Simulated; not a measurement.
B(TeMe2)H3 (C2H9BTe): single points at one geometry.

```yaml
crystal:
  periodic: [false, false, false]
  atoms:
    - {symbol: B, position_ang: [0.639987, 0.915070, -1.666158]}
    - {symbol: Te, position_ang: [0.535215, 0.777730, 0.649566]}
    - {symbol: C, position_ang: [1.007764, -1.325238, 0.834850]}
    - {symbol: C, position_ang: [-1.600120, 0.479884, 0.829469]}
    - {symbol: H, position_ang: [0.486810, -1.854343, 0.026932]}
    - {symbol: H, position_ang: [0.700339, -1.692146, 1.822500]}
    - {symbol: H, position_ang: [2.093884, -1.427209, 0.710230]}
    - {symbol: H, position_ang: [-1.908510, -0.200579, 0.025763]}
    - {symbol: H, position_ang: [-1.838457, 0.070761, 1.819596]}
    - {symbol: H, position_ang: [-2.078150, 1.459219, 0.695416]}
    - {symbol: H, position_ang: [1.837471, 0.826648, -1.869217]}
    - {symbol: H, position_ang: [0.158331, 2.013100, -1.878208]}
    - {symbol: H, position_ang: [-0.034554, -0.042898, -2.000738]}
basis:
  gaussian: {orbitals: def2-TZVP, initial_orbitals: start.molden}
hamiltonian: {xc: pbe0, dispersion: d4}
scf: {omitted_lower_state_checks: [starts]}
output: {orbitals: {seedname: orbitals}}
```

The file start.molden holds the orbitals of an earlier run on this structure, at another level or in another basis.

```sh
$ dft run in.yaml --threads 4 --pin off --events-out ev --progress --plain --max-ram 3916MiB
```

It prints (some lines left out):

```
Functional definition: PBE0
1363 factors; their error is unknown
mean field evaluation 1: about -10185.7372 eV, gradient 7.1e1 eV
mean field evaluation 2: about -10187.3865 eV, gradient 1.8e0 eV
mean field evaluation 4: about -10187.5220 eV, gradient 6.0e-1 eV
mean field evaluation 8: about -10187.5224 eV, gradient 2.2e-5 eV
mean field -10187.52241392 eV, -374.3845433609 hartree, gradient 2.2e-5 eV, S^2 0.000000; 0 other end points of the search recorded, 0 dependent functions left out
reference -10187.52244963 eV, -374.3845446731 hartree; 25, 25 occupied and 172, 172 virtual orbitals, 1363 factors
Total energy: -10187.76129723 eV, -374.3933221605 hartree
Checks for a lower state left out: starts
```

Run time 2.2 s (4 threads of Arm Neoverse V2 on a shared host).

As the first input, with `hamiltonian: {xc: {name: BHLYP}, dispersion: d4}` (abridged; 3 s):

```
Functional definition: BHLYP
mean field -10187.45613356 eV, -374.3821076026 hartree, gradient 1.5e-5 eV, S^2 0.000000
Total energy: -10187.82124360 eV, -374.3955251490 hartree
Checks for a lower state left out: starts
```

As the first input, with `gaussian: {orbitals: def2-TZVPD, initial_orbitals: start.molden}`, `hamiltonian: {xc: r2scan, dispersion: d4}` (abridged; 5 s):

```
Functional definition: r2SCAN
mean field -10192.00609372 eV, -374.5493155543 hartree, gradient 2.6e-5 eV, S^2 0.000000
Total energy: -10192.07480901 eV, -374.5518407945 hartree
Checks for a lower state left out: starts
```

First input, but with `hamiltonian: {xc: {name: r2SCAN0}, dispersion: d4}` (abridged; 3.6 s):

```
Functional definition: r2SCAN0
mean field -10190.99779969 eV, -374.5122614323 hartree, gradient 1.1e-5 eV, S^2 0.000000
Total energy: -10191.07931673 eV, -374.5152571282 hartree
Checks for a lower state left out: starts
```

First input, but with `hamiltonian: {xc: {name: r2SCANh}, dispersion: d4}`, `output: {forces: true, orbitals: {seedname: orbitals}}` (abridged; 5 s):

```
Functional definition: r2SCANh
mean field -10191.58091936 eV, -374.5336906848 hartree, gradient 1.3e-5 eV, S^2 0.000000
Total energy: -10191.65448715 eV, -374.5363942513 hartree
Atom 0 force    -0.002813    -0.003753     0.143026 eV/Å
Atom 1 force    -0.365361    -0.529778    -0.251691 eV/Å
Atom 2 force     0.006540     0.052564    -0.017537 eV/Å
Atom 3 force     0.048958     0.025554    -0.018303 eV/Å
Atom 4 force     0.154952     0.211968     0.257607 eV/Å
Atom 5 force     0.105729     0.157767    -0.335509 eV/Å
Atom 6 force    -0.372956     0.057959     0.046754 eV/Å
Atom 7 force     0.142121     0.222151     0.256953 eV/Å
Atom 8 force     0.110837     0.150884    -0.336401 eV/Å
Atom 9 force     0.185495    -0.327883     0.049561 eV/Å
Atom 10 force    -0.268231     0.020652     0.053007 eV/Å
Atom 11 force     0.107704    -0.246361     0.055508 eV/Å
Atom 12 force     0.147026     0.208275     0.097024 eV/Å
Dipole moment:    -0.230690    -0.327979     0.827803 e Å
Checks for a lower state left out: starts
```

As the first input, with `gaussian: {orbitals: def2-TZVPD, initial_orbitals: start.molden}`, `hamiltonian: {xc: pbe, dispersion: d4}` (abridged; 2.5 s):

```
Functional definition: PBE
mean field -10186.36360971 eV, -374.3419580915 hartree, gradient 2.5e-5 eV, S^2 0.000000
Total energy: -10186.64468865 eV, -374.3522875521 hartree
Checks for a lower state left out: starts
```

The first input with `hamiltonian: {xc: {name: LC-wPBE}}` (abridged; 2 s):

```
Functional definition: LC-wPBE
mean field -10190.21544027 eV, -374.4835102537 hartree, gradient 2.0e-5 eV, S^2 0.000000
Total energy: -10190.21544028 eV, -374.4835102540 hartree
Checks for a lower state left out: starts
```

Geometry: B3LYP-D4/def2-SVP.

In the def2 sets Te takes a core potential; there is no spin–orbit coupling. LC-ωPBE has ω = 0.4 bohr⁻¹.
